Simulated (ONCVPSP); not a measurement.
## Pseudopotential generation for aluminium (Al): ONCV, PBE, non-relativistic.

aluminium, optimised norm-conserving Vanderbilt (ONCV), made with ONCVPSP 4.0.1 (PBE, non-relativistic). Core [Ne], reference 3s1 3p2. Waves: 3s: rc 2.20 bohr, ncon 4, nbas 9, qcut 3.5 1/bohr, 2 projectors, debl 1.9 Ha; 3p: rc 1.85 bohr, ncon 4, nbas 8, qcut 4.5 1/bohr, 1 projector; d scattering state at 0.26 Ha: rc 2.40 bohr, ncon 4, nbas 8, qcut 4.2 1/bohr, 3 projectors, debl 3.9 Ha. Local part: polynomial inside 1.60 bohr (lpopt 5, dvloc0 4 Ha). Core correction: none.

All-electron outer shells of the reference configuration (PBE, non-relativistic, ld1.x):

```csv
shell,level (eV),outermost node (bohr),outermost maximum (bohr)
2s,-109.52,0.17,0.50
2p,-71.47,–,0.43
3s,-8.54,0.80,2.06
3p,-3.35,0.81,2.58
```

Results:

* Cutoffs needed: 4.9 Ha and 8.5 Ha (the cutoffs (Ha) at which the residual kinetic energy of the hardest occupied pseudo-wave falls to 1 and 0.1 mHa per electron) The cutoffs count occupied waves only; projector 2 of the d channel, the hardest unoccupied one, needs 50 Ha at the loose tolerance.
* Ghost test: no bound ghost flagged; GHOST(+) flagged for s at 111.0 eV
* Largest excitation error: -7.0 meV (all-electron minus pseudo) for 3s1 3p0, out of 4 test configurations

Generation and tests took about 2.8 s on one core of a shared server CPU.
